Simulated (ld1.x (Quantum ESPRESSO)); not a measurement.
## PBE RRKJ dataset for B, non-relativistic all-electron reference.

ld1.x (Quantum ESPRESSO) 7.5 input, shortened:

```
&input
   title='B', zed=5., rel=0, dft='PBE', iswitch=3,
   config='[He] 2s1.5 2p1.5'
 /
 &inputp
   pseudotype=2, tm=.false., rho0=0.01, lloc=1,
   nlcc=.true., rcore=0.95
 /
2
2S  1  0   1.50   0.00  1.20  1.20  0.0
2P  2  1   1.50   0.00  3.70  3.70  0.0
 &test
   configts(1)='2s1.5 2p1.5'
 /
```

All-electron outer shells of the reference configuration (PBE, non-relativistic, ld1.x):

| shell | level (eV) | outermost node (bohr) | outermost maximum (bohr) |
| --- | --- | --- | --- |
| 2s | -9.69 | 0.46 | 1.52 |
| 2p | -3.84 | – | 1.57 |

Calculated quality:

| Property | Result |
| --- | --- |
| Cutoffs needed | 21 Ry and 35 Ry (the cutoffs (Ry, on a coarse ladder) from which the occupation-weighted sum of valence levels, in a spherical-Bessel basis at the reference potential, stays within 10 and 1 mRy of its value at 400 Ry) |
| Ghost test | no extra level below or beside the all-electron valence levels (s, p, d, f tested) (spherical-Bessel basis up to 400 Ry, 20 bohr box) |
| Largest excitation error | +760 meV (all-electron minus pseudo) for 2s1 2p0, out of 7 test configurations |

Generation and tests took about 0.85 s on one core of a shared server CPU.
